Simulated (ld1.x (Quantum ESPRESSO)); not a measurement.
# Pseudopotential generation for Fm: ultrasoft, PW91, scalar-relativistic.

The input file (ld1.x (Quantum ESPRESSO) 7.5):

```
&input
   title='Fm', zed=100., rel=1, dft='PW91', iswitch=3,
   config='[Rn] 5f12 6d0.5 7s1.5 7p0',
   nld=4, rlderiv=4.25, eminld=-4.0, emaxld=5.0, deld=0.02
 /
 &inputp
   pseudotype=3, tm=.true., lloc=-1, rcloc=2.25,
   nlcc=.false.,
   file_pseudopw='Fm.UPF', file_wfcaegen='ae.wfc', file_wfcncgen='nc.wfc', file_beta='beta', file_chi='chi', file_wfcusgen='us.wfc'
 /
8
7S  1  0   1.50   0.00  2.70  3.55  0.0
7S  1  0   0.00   0.10  2.70  3.55  0.0
6P  2  1   6.00   0.00  2.45  3.40  0.0
7P  3  1   0.00   0.00  2.45  3.40  0.0
6D  3  2   0.50   0.00  3.65  3.90  0.0
6D  3  2   0.00   1.05  3.65  3.90  0.0
5F  4  3  12.00   0.00  1.05  1.40  0.0
5F  4  3   0.00   1.10  1.05  1.40  0.0
 &test
   configts(1)='5f12 6p6 6d0.5 7s1.5 7p0'
 /
```

Command:

```bash
ld1.x < Fm.in > Fm.out
```

The program printed (shortened: banner, matrices, multipoles, cross overlaps and the repeated all-electron block are left out):

```
[... start of the log left out ...]
     R is outside the sphere for l=    0 j= 0.00
     R is outside the sphere for l=    1 j= 0.00
     R is outside the sphere for l=    1 j= 0.00
     R is outside the sphere for l=    2 j= 0.00
     R is outside the sphere for l=    2 j= 0.00
     R is outside the sphere for l=    3 j= 0.00
     R is outside the sphere for l=    3 j= 0.00

     ---------------------- Testing the pseudopotential ----------------------

     Fm
     scalar relativistic calculation

     atomic number is100.00   valence charge is 20.00
     dft =PW91   lsd =0 sic =0 latt =0  beta=0.20 tr2=1.0E-14
     mesh =1297 r(mesh) =  98.97129 xmin = -7.00 dx = 0.01250

     n l     nl             e AE (Ry)        e PS (Ry)    De AE-PS (Ry)
     4 3     5F   1(12.00)       -0.37427       -0.37427        0.00000
     2 1     6P   1( 6.00)       -1.84021       -1.84021       -0.00000
     3 2     6D   1( 0.50)       -0.04883       -0.04883        0.00000
     1 0     7S   1( 1.50)       -0.30899       -0.30899        0.00000
     3 1     7P   1( 0.00)       -0.07369       -0.05353       -0.02017  !

     eps = 6.4E-03  iter =201

     Etot =  -69472.286894 Ry,  -34736.143447 Ha, -945218.616028 eV
     Etotps =  -259.917618 Ry,    -129.958809 Ha,   -3536.359344 eV

     Ekin =     107.177567 Ry,      53.588783 Ha,    1458.225085 eV
     Encl =    -572.123074 Ry,    -286.061537 Ha,   -7784.130970 eV
     Ehrt =     251.985939 Ry,     125.992969 Ha,    3428.443351 eV
     Ecxc =     -26.773743 Ry,     -13.386871 Ha,    -364.275329 eV
     Epseu=     -20.184307 Ry,     -10.092153 Ha,    -274.621482 eV

     ---------------------- End of pseudopotential test ----------------------
```

The run took about 2 s on one core of a shared server CPU.
